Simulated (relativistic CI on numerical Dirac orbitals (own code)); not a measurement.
## Electric-dipole lines of At45+

Computed by Dirac-Coulomb-Breit CI, KLI orbitals optimised for each configuration, QED by a radiative potential, unscaled Slater integrals (own radial code, finite nucleus).

Configuration list (outside the closed core [Ar] 3d10): 4s2 4p6 4d4, 4s2 4p6 4d3 4f, 4s2 4p5 4d5, 4s 4p6 4d5, 4s 4p6 4d4 4f, 4s2 4p6 4d3 5s, 4s2 4p6 4d3 5d, 4s2 4p6 4d3 5g, 4p6 4d6, 4p5 4d7, 4s2 4p6 4d2 5s2, 4s2 4p6 4d 4f 5s2, 4s 4p6 4d2 4f 5s2, 4s2 4p6 4d 5s2 5d. Double excitations out of closed p, d and f shells are left out; levels of such configurations are missing from the list, as are those of other unlisted configurations, and high levels can miss mixing partners.

```
λ vac (nm)                  Lower                       Upper   A (s⁻¹)        gf  Branching (%)
    3.9024   4s2 4p6 4d4 5D_1 [2]  4s2 4p6 4d3 4f 3S°_1 [199]  2.26e+12  1.55e+00           76.2
    3.9089   4s2 4p6 4d4 5D_1 [2]  4s2 4p6 4d3 4f 5F°_2 [197]  2.13e+12  2.44e+00           56.3
    3.9139   4s2 4p6 4d4 3P_0 [1]  4s2 4p6 4d3 4f 3D°_1 [110]  5.07e+12  3.49e+00           99.9
    3.9231   4s2 4p6 4d4 5D_1 [2]  4s2 4p6 4d3 4f 3P°_1 [196]  5.38e+11  3.73e-01           52.8
    3.9234   4s2 4p6 4d4 5D_1 [2]  4s2 4p6 4d3 4f 5D°_0 [195]  4.65e+12  1.07e+00           99.6
    3.9375   4s2 4p6 4d4 5D_1 [2]  4s2 4p6 4d3 4f 3F°_2 [191]  2.69e+11  3.12e-01           22.7
    3.9565   4s2 4p6 4d4 5D_1 [2]  4s2 4p6 4d3 4f 5P°_1 [186]  2.29e+12  1.61e+00           76.8
    3.9656   4s2 4p6 4d4 5D_1 [2]  4s2 4p6 4d3 4f 1D°_2 [185]  3.20e+11  3.77e-01           34.4
    3.9802   4s2 4p6 4d4 3F_4 [3]  4s2 4p6 4d3 4f 3I°_5 [200]  1.58e+11  4.12e-01           40.6
    4.0060   4s2 4p6 4d4 5D_2 [4]  4s2 4p6 4d3 4f 5F°_2 [197]  5.61e+11  6.74e-01           14.8
    4.0271   4s2 4p6 4d4 3F_3 [5]  4s2 4p6 4d3 4f 5F°_2 [197]  7.69e+11  9.34e-01           20.3
    4.0574   4s2 4p6 4d4 3F_3 [5]  4s2 4p6 4d3 4f 3F°_2 [191]  3.76e+11  4.64e-01           31.8
    4.2858   4s2 4p6 4d4 5D_1 [2]  4s2 4p6 4d3 4f 3P°_2 [123]  5.09e+11  7.01e-01           54.8
    4.3067   4s2 4p6 4d4 3F_4 [3]  4s2 4p6 4d3 4f 3D°_3 [137]  1.81e+11  3.51e-01           67.8
    4.3770   4s2 4p6 4d4 3F_4 [3]  4s2 4p6 4d3 4f 3D°_3 [125]  4.06e+11  8.15e-01           67.1
    4.4028   4s2 4p6 4d4 5D_2 [4]  4s2 4p6 4d3 4f 3P°_2 [123]  2.77e+11  4.02e-01           29.8
    4.5296   4s2 4p6 4d4 3H_4 [8]  4s2 4p6 4d3 4f 3F°_4 [187]  2.07e+11  5.73e-01           21.1
    4.5666  4s2 4p6 4d4 3H_5 [10]  4s2 4p6 4d3 4f 3F°_4 [190]  2.36e+11  6.64e-01           29.2
    4.5801  4s2 4p6 4d4 3H_5 [10]  4s2 4p6 4d3 4f 3F°_4 [187]  3.69e+11  1.05e+00           37.7
    4.5996  4s2 4p6 4d4 3H_5 [10]     4s2 4p5 4d5 3G°_5 [183]  3.03e+11  1.06e+00           22.9
    4.6309  4s2 4p6 4d4 1I_6 [11]     4s2 4p5 4d5 3G°_5 [183]  8.14e+11  2.88e+00           61.5
    4.7503  4s2 4p6 4d4 1I_6 [11]  4s2 4p6 4d3 4f 3K°_6 [171]  2.09e+11  9.19e-01           63.8
    4.7987  4s2 4p6 4d4 1I_6 [11]  4s2 4p6 4d3 4f 3K°_7 [164]  2.17e+11  1.12e+00           99.9
    4.8082   4s2 4p6 4d4 3F_3 [5]   4s2 4p6 4d3 4f 3G°_4 [79]  1.55e+11  4.84e-01           61.5
    4.8094  4s2 4p6 4d4 3F_4 [17]  4s2 4p6 4d3 4f 3F°_4 [190]  2.73e+11  8.53e-01           33.7
    4.8207   4s2 4p6 4d4 3F_4 [3]      4s2 4p5 4d5 3F°_3 [72]  3.70e+11  9.02e-01           96.3
    4.8231   4s2 4p6 4d4 3F_3 [5]      4s2 4p5 4d5 3D°_2 [77]  3.97e+11  6.92e-01           83.4
    4.8739   4s2 4p6 4d4 3F_4 [3]   4s2 4p6 4d3 4f 3H°_5 [70]  1.86e+11  7.28e-01           99.0
    4.8982   4s2 4p6 4d4 3F_4 [3]      4s2 4p5 4d5 3G°_4 [67]  1.57e+11  5.07e-01           70.2
    4.9346   4s2 4p6 4d4 3P_0 [1]      4s2 4p5 4d5 3D°_1 [38]  2.46e+11  2.70e-01           96.0
```

Terms are leading LS components. Brackets give the number of a level in order of energy, since labels repeat. The list gives strong lines, with weight on those to low levels, without lines whose two gauges differ by over a factor of 2.5, among the lowest 200 of 2007 levels, so that lines to higher ones, which can be the strongest, are missing. Levels whose partners in the same complex of configurations lie outside the list can be far off, and so can their lines. Rates are taken at the computed energies, electric ones in the length gauge.

At this charge energies of transitions that change n are usually good to better than 1 %, and those within a shell (Δn = 0) to a few per cent.

LS names give the leading component of a level, which can be under half, so a name can repeat, a term be missing and a line seem to break the LS rules.

Timing: the calculation behind this needed 1.3 s of wall time on one thread of Arm Neoverse V2. The host was shared, so the time is rough.
